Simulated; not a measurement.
Values are calculated unless marked as measured or tabulated.
Dispersion coefficients C6 (hartree bohr^6) between ground-configuration atoms and ions, from the Casimir-Polder integral (3/pi) of alpha_A(iw) alpha_B(iw). Code: a radial shooting solver on a logarithmic mesh with Libxc functionals. Model: scalar-relativistic Kohn-Sham, LB94 model potential, spin-polarised, spherical densities, finite nucleus; open shells are filled with parallel spins first (spin-orbit coupling, left out, can overturn this in heavy ions); Fermi nuclear charge, rms radius of each element as measured or else 0.836 A^(1/3) + 0.57 fm. Response by self-consistent Sternheimer equations with the Hartree and adiabatic LDA kernel, the relativistic mass of each level held fixed and spin-orbit coupling left out. For heavy and open-shell atoms this level of theory can miss by tens of per cent.

| C6 | Ga | Co | Cm2+ | Cu | Be3+ | Sr+ | Sm | Sg | Pr |
|---|---|---|---|---|---|---|---|---|---|
| Ga | 313.6 |  |  |  |  |  |  |  |  |
| Co | 303.8 | 294.4 |  |  |  |  |  |  |  |
| Cm2+ | 140.9 | 137.2 | 87.62 |  |  |  |  |  |  |
| Cu | 225.3 | 218.4 | 105.0 | 162.5 |  |  |  |  |  |
| Be3+ | 0.3273 | 0.3212 | 0.2917 | 0.2596 | 0.001690 |  |  |  |  |
| Sr+ | 397.2 | 384.0 | 168.1 | 284.3 | 0.3775 | 521.9 |  |  |  |
| Sm | 762.9 | 737.0 | 309.6 | 544.1 | 0.6634 | 1012 | 1971 |  |  |
| Sg | 437.4 | 424.3 | 214.6 | 316.8 | 0.5512 | 542.0 | 1030 | 624.9 |  |
| Pr | 840.7 | 811.8 | 337.1 | 599.1 | 0.7115 | 1121 | 2187 | 1131 | 2429 |

Static polarisabilities (bohr^3): Ga ([Ar] 3d10 4s2 4p1) 42.20, Co ([Ar] 3d7 4s2) 39.65, Cm2+ ([Rn] 5f8) 12.20, Cu ([Ar] 3d10 4s1) 29.20, Be3+ (1s1) 0.01837, Sr+ ([Kr] 5s1) 67.65, Sm ([Xe] 4f6 6s2) 137.3, Sg ([Rn] 5f14 6d4 7s2) 50.82, Pr ([Xe] 4f3 6s2) 157.3. The combination rule 2 Ca Cb / ((alpha_b/alpha_a) Ca + (alpha_a/alpha_b) Cb) gives 0.5565 for Pr-Be3+, against 0.7115 from the integral.

Time and hardware: 9 timed runs behind this took 0.13 to 6.8 s of wall time each (median 3.1 s), on one thread (processor not recorded).
